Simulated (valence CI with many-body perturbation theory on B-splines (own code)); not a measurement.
# E1 transitions of Mc³²⁺

Level of theory: configuration interaction combined with many-body perturbation theory (CI+MBPT): five valence electrons over a frozen Dirac-Fock core [Xe] 4f14 5d10, radial functions for each j: 7 s, 7 p, 7 d, 7 f, 4 g, 2 h, with the one-electron correlation potential Σ1, the two-electron term Σ2, the three-electron term Σ3, Breit, model QED; selected CI, second order for the rest, scaled by the run's own slope (own B-spline code, finite nucleus).

The last digits are not significant, and no measured levels were compared; by estimate large intervals hold to a few tenths of a per cent, small ones and those within an open d or f shell to about a per cent. Among the levels kept, up to 990 cm⁻¹ of a level comes from second order outside the variational space, and about a tenth of that is noise between levels of different J, which matters for small intervals. The start configuration was taken from a lighter ion of the sequence.

Lines 101 to 150 of 524 in falling wavelength, among levels below 36.400 eV, chosen from the strongest by gf and those to the six lowest levels. Wavelengths and rates use the calculated energies. Electric multipoles are in the length gauge, E1 and E2 with the static RPA response of the core. Weak lines are less certain than strong ones. Lines between different terms over intervals too small for the method are left out, as are lines whose strength nearly cancels. Where a level lies close to another of its J and parity, the split of strength between their lines is uncertain. The highest levels of a list are the least certain.

Levels are named by their leading jj configuration (3d3/2^4 stands for four electrons in 3d with j = 3/2), which in mixed levels can hold well under half, so a name can repeat and another be missing. Letters in brackets count levels of one name in rising energy.

```
λ vac (Å)                            Upper                          Lower   A (s⁻¹)  log gf  Branch %
     1345     (5f5/2^3 5f7/2 6s) J=1/2 [a]          (5f5/2^4 5f7/2) J=1/2  4.26e+03   -5.64      46.0
     1335  (5f5/2^2 5f7/2^2 6s) J=13/2 [a]   (5f5/2^3 5f7/2^2) J=11/2 [a]  3.52e+03   -4.88       3.4
     1333  (5f5/2^2 5f7/2^2 6s) J=13/2 [d]   (5f5/2^3 5f7/2^2) J=11/2 [e]  1.34e+04   -4.30       3.0
     1324     (5f5/2^3 5f7/2 6s) J=3/2 [c]      (5f5/2^4 5f7/2) J=5/2 [b]  1.19e+05   -3.90      19.1
     1302      (5f5/2^2 5f7/2^3) J=9/2 [g]   (5f5/2^3 5f7/2 6s) J=7/2 [d]  6.09e+03   -4.81       3.5
     1301  (5f5/2^2 5f7/2^2 6s) J=11/2 [b]    (5f5/2^3 5f7/2^2) J=9/2 [c]  4.39e+03   -4.87       2.9
     1300    (5f5/2^3 5f7/2 6s) J=11/2 [b]         (5f5/2^4 5f7/2) J=13/2  8.06e+03   -4.61      20.5
     1293  (5f5/2^2 5f7/2^2 6s) J=13/2 [e]   (5f5/2^3 5f7/2^2) J=13/2 [d]  6.60e+03   -4.64       2.0
     1289  (5f5/2^2 5f7/2^2 6s) J=15/2 [b]   (5f5/2^3 5f7/2^2) J=17/2 [b]  9.41e+03   -4.43       9.6
     1287     (5f5/2^3 5f7/2 6s) J=9/2 [d]     (5f5/2^4 5f7/2) J=11/2 [b]  7.96e+03   -4.70      12.9
     1287   (5f5/2^2 5f7/2^2 6s) J=3/2 [b]    (5f5/2^3 5f7/2^2) J=5/2 [c]  1.65e+04   -4.78      12.1
     1281  (5f5/2^2 5f7/2^2 6s) J=13/2 [b]   (5f5/2^3 5f7/2^2) J=15/2 [b]  7.76e+03   -4.57       3.9
     1280   (5f5/2^2 5f7/2^2 6s) J=5/2 [e]    (5f5/2^3 5f7/2^2) J=5/2 [e]  9.37e+03   -4.86       2.3
     1278   (5f5/2^2 5f7/2^2 6s) J=5/2 [c]    (5f5/2^3 5f7/2^2) J=5/2 [c]  1.89e+04   -4.56       6.4
     1276  (5f5/2^2 5f7/2^2 6s) J=15/2 [c]   (5f5/2^3 5f7/2^2) J=15/2 [c]  1.58e+04   -4.21       6.9
     1273   (5f5/2^2 5f7/2^2 6s) J=7/2 [b]    (5f5/2^3 5f7/2^2) J=9/2 [d]  1.53e+04   -4.53       2.0
     1273   (5f5/2^2 5f7/2^2 6s) J=5/2 [e]    (5f5/2^3 5f7/2^2) J=7/2 [e]  4.13e+04   -4.22       9.9
     1264   (5f5/2^2 5f7/2^2 6s) J=7/2 [e]    (5f5/2^3 5f7/2^2) J=5/2 [e]  8.73e+03   -4.78       1.4
     1259   (5f5/2^2 5f7/2^2 6s) J=9/2 [f]    (5f5/2^3 5f7/2^2) J=7/2 [e]  7.36e+03   -4.76       4.3
     1256   (5f5/2^2 5f7/2^2 6s) J=7/2 [e]    (5f5/2^3 5f7/2^2) J=7/2 [e]  2.14e+04   -4.39       3.4
     1255  (5f5/2^2 5f7/2^2 6s) J=11/2 [e]   (5f5/2^3 5f7/2^2) J=13/2 [d]  9.21e+04   -3.58      29.8
     1251   (5f5/2^2 5f7/2^2 6s) J=9/2 [e]   (5f5/2^3 5f7/2^2) J=11/2 [d]  1.67e+04   -4.41       7.0
     1250   (5f5/2^2 5f7/2^2 6s) J=9/2 [f]   (5f5/2^3 5f7/2^2) J=11/2 [e]  5.73e+03   -4.87       3.3
     1247  (5f5/2^2 5f7/2^2 6s) J=13/2 [e]   (5f5/2^3 5f7/2^2) J=11/2 [e]  4.46e+03   -4.84       1.3
     1246    (5f5/2^3 5f7/2 6s) J=11/2 [b]     (5f5/2^4 5f7/2) J=11/2 [a]  2.66e+04   -4.13      67.9
     1241   (5f5/2^2 5f7/2^2 6s) J=9/2 [c]    (5f5/2^3 5f7/2^2) J=9/2 [d]  6.62e+03   -4.82       5.2
     1241    (5f5/2^3 5f7/2 6s) J=11/2 [c]      (5f5/2^4 5f7/2) J=9/2 [b]  2.88e+04   -4.10      25.2
     1240     (5f5/2^3 5f7/2 6s) J=3/2 [a]          (5f5/2^4 5f7/2) J=1/2  1.08e+04   -5.00       7.7
     1235     (5f5/2^2 5f7/2^3) J=15/2 [b]  (5f5/2^3 5f7/2 6s) J=15/2 [a]  5.91e+03   -4.66      24.3
     1227     (5f5/2^3 5f7/2 6s) J=9/2 [b]      (5f5/2^4 5f7/2) J=9/2 [a]  7.89e+03   -4.75      25.8
     1226   (5f5/2^2 5f7/2^2 6s) J=5/2 [b]    (5f5/2^3 5f7/2^2) J=3/2 [b]  3.11e+04   -4.38      14.3
     1225  (5f5/2^2 5f7/2^2 6s) J=11/2 [b]    (5f5/2^3 5f7/2^2) J=9/2 [b]  7.38e+03   -4.70       4.8
     1225      (5f5/2^2 5f7/2^3) J=9/2 [d]  (5f5/2^3 5f7/2 6s) J=11/2 [c]  1.86e+04   -4.38      17.0
     1219       (5f5/2^2 5f7/2 6s^2) J=3/2   (5f5/2^3 5f7/2 6s) J=3/2 [d]  1.89e+04   -4.77       4.7
     1211  (5f5/2^2 5f7/2^2 6s) J=11/2 [e]   (5f5/2^3 5f7/2^2) J=11/2 [e]  2.09e+04   -4.26       6.8
     1210   (5f5/2^2 5f7/2^2 6s) J=3/2 [d]    (5f5/2^3 5f7/2^2) J=5/2 [d]  7.81e+04   -4.16      10.7
     1208     (5f5/2^3 5f7/2 6s) J=9/2 [a]      (5f5/2^4 5f7/2) J=7/2 [a]  3.23e+03   -5.15      15.9
     1206     (5f5/2^2 5f7/2^3) J=11/2 [g]   (5f5/2^3 5f7/2 6s) J=9/2 [c]  5.60e+03   -4.83       7.8
     1204  (5f5/2^2 5f7/2^2 6s) J=11/2 [c]    (5f5/2^3 5f7/2^2) J=9/2 [d]  1.74e+04   -4.34      12.2
     1202   (5f5/2^2 5f7/2^2 6s) J=5/2 [e]    (5f5/2^3 5f7/2^2) J=7/2 [d]  1.10e+04   -4.84       2.7
     1197      (5f5/2^3 5f7/2^2) J=5/2 [c]             (5f5/2^4 6s) J=3/2  1.87e+04   -4.62      67.6
     1194    (5f5/2^3 5f7/2 6s) J=15/2 [a]         (5f5/2^4 5f7/2) J=15/2  9.57e+03   -4.49      69.2
     1193  (5f5/2^2 5f7/2^2 6s) J=13/2 [f]   (5f5/2^3 5f7/2^2) J=13/2 [d]  2.37e+04   -4.15       6.7
     1193   (5f5/2^2 5f7/2^2 6s) J=9/2 [b]    (5f5/2^3 5f7/2^2) J=9/2 [b]  1.18e+04   -4.60       7.2
     1192     (5f5/2^2 5f7/2^3) J=15/2 [c]  (5f5/2^3 5f7/2 6s) J=15/2 [b]  1.17e+04   -4.40      21.2
     1189   (5f5/2^2 5f7/2^2 6s) J=3/2 [c]    (5f5/2^3 5f7/2^2) J=5/2 [c]  3.73e+04   -4.50       7.6
     1184      (5f5/2^2 5f7/2^3) J=5/2 [c]   (5f5/2^3 5f7/2 6s) J=7/2 [c]  1.37e+04   -4.76      16.1
     1180      (5f5/2^3 5f7/2^2) J=5/2 [d]             (5f5/2^4 6s) J=5/2  2.19e+04   -4.56      43.0
     1180      (5f5/2^2 5f7/2^3) J=7/2 [e]   (5f5/2^3 5f7/2 6s) J=5/2 [d]  8.32e+03   -4.86      18.4
     1177  (5f5/2^2 5f7/2^2 6s) J=15/2 [d]   (5f5/2^3 5f7/2^2) J=15/2 [c]  8.85e+03   -4.53       3.6
```

Run time: the run behind this took 21 min on one thread of Intel Xeon at 2.3 GHz. The host was shared, so the time is rough.
